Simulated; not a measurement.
Fractional charge and spin in the 6p shell of curium: the spin-up occupation runs from 2 to 3 and the spin-down occupation from 2 to 3; the fullest corner is Cm3+, [Hg] 5f(up 3.5, down 3.5) 6p(up 3, down 3). All-electron calculation, scalar-relativistic Kohn-Sham, BLYP, spin-polarised, spherical densities, finite nucleus; Fermi nuclear charge, rms radius of each element as measured or else 0.836 A^(1/3) + 0.57 fm. Program: a radial shooting solver on a logarithmic mesh with Libxc functionals. Energy (eV) minus the two flat planes that join the four corners (they meet along the diagonal where the two added fractions sum to one electron); zero is where a piecewise linear energy would lie.

| down \ up | 2 | 2.25 | 2.5 | 2.75 | 3 |
|---|---|---|---|---|---|
| 2 | 0.000 | -1.203 | -1.600 | -1.197 | 0.000 |
| 2.25 | -1.203 | -1.551 | -1.101 | 0.140 | -1.151 |
| 2.5 | -1.600 | -1.101 | 0.187 | -1.060 | -1.530 |
| 2.75 | -1.197 | 0.140 | -1.060 | -1.485 | -1.144 |
| 3 | 0.000 | -1.151 | -1.530 | -1.144 | 0.000 |

Corners above the fullest one (they belong to Cm4+ and the next ion): (up 3, down 2) 55.501 eV, (up 2, down 3) 55.501 eV, (up 2, down 2) 124.27 eV. With half an added electron in each spin the energy lies 0.187 eV from the planes, and with half an added electron in spin up alone -1.600 eV. The planes are only a guide here: the flat-plane condition holds for ground states with one frontier orbital, while this shell lies below other occupied shells, so the corners above the fullest one are inner-hole states and not the ground states of those ions.

Timing: 15 timed runs behind this took 0.43 to 0.45 s of wall time each (median 0.45 s), on one thread (processor not recorded).
